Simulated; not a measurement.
All-electron atom: Lr in [Rn] 5f14 7s2 7p1 (the NIST ground configuration).

All-electron calculation, scalar-relativistic Kohn-Sham, PBEsol, spin-unpolarised, spherical densities, finite nucleus; Fermi nuclear charge, rms radius 5.95 fm (estimated from 0.836 A^(1/3) + 0.57 fm); hard spherical wall at 3.5 bohr. Program: a radial shooting solver on a logarithmic mesh with Libxc functionals.

Energy parts (Ry):
part                        energy
total                  -74962.6076
kinetic                 93191.6136
electron-nucleus      -194526.9777
Hartree                 27521.2356
exchange-correlation    -1148.4791

Orbitals (lengths in bohr, moments of r in powers of bohr):
\begin{tabular}{lrrrr}
orbital & occ. & eigenvalue (Ry) & <1/r> & <r^4> \\ \hline
1s & 2 & -11295.83 & 152.9 & 1.045e-07 \\
2s & 2 & -2209.555 & 36.13 & 0.00001346 \\
2p & 6 & -1750.349 & 27.99 & 0.00001404 \\
3s & 2 & -576.5785 & 13.13 & 0.0004738 \\
3p & 6 & -452.2476 & 10.89 & 0.0006262 \\
3d & 10 & -362.7481 & 9.951 & 0.0004932 \\
4s & 2 & -155.4610 & 5.760 & 0.009072 \\
4p & 6 & -115.0522 & 4.887 & 0.01352 \\
4d & 10 & -80.94865 & 4.401 & 0.01652 \\
4f & 14 & -47.12434 & 4.059 & 0.01621 \\
5s & 2 & -35.71376 & 2.687 & 0.1429 \\
5p & 6 & -22.61825 & 2.260 & 0.2484 \\
5d & 10 & -10.76854 & 1.903 & 0.4716 \\
5f & 14 & -0.05257 & 1.336 & 2.813 \\
6s & 2 & -4.40809 & 1.129 & 3.517 \\
6p & 6 & -1.45975 & 0.8531 & 9.078 \\
6d & 0 & 0.90293 & 0.6211 & 21.50 \\
6f & 0 & 3.02897 & 0.5969 & 34.43 \\
7s & 2 & 1.02295 & 0.5887 & 32.39 \\
7p & 1 & 2.35784 & 0.6213 & 36.48 \\
\end{tabular}

The highest occupied level is 7p at 32.080 eV. The configuration is held as typed, so some empty levels lie below it. The electron density at the nucleus is 1.779e+07 e/bohr^3 (large components only). Summed over all electrons, <r^2> = 62.99 bohr^2, which gives a Langevin (diamagnetic) susceptibility term of -49.9 x 10^-6 cm^3/mol.

Run on one thread of a shared host, so times are rough (Arm Neoverse V2): 0.18 s of CPU time, 0.18 s wall, 14 iterations on 1884 mesh points.
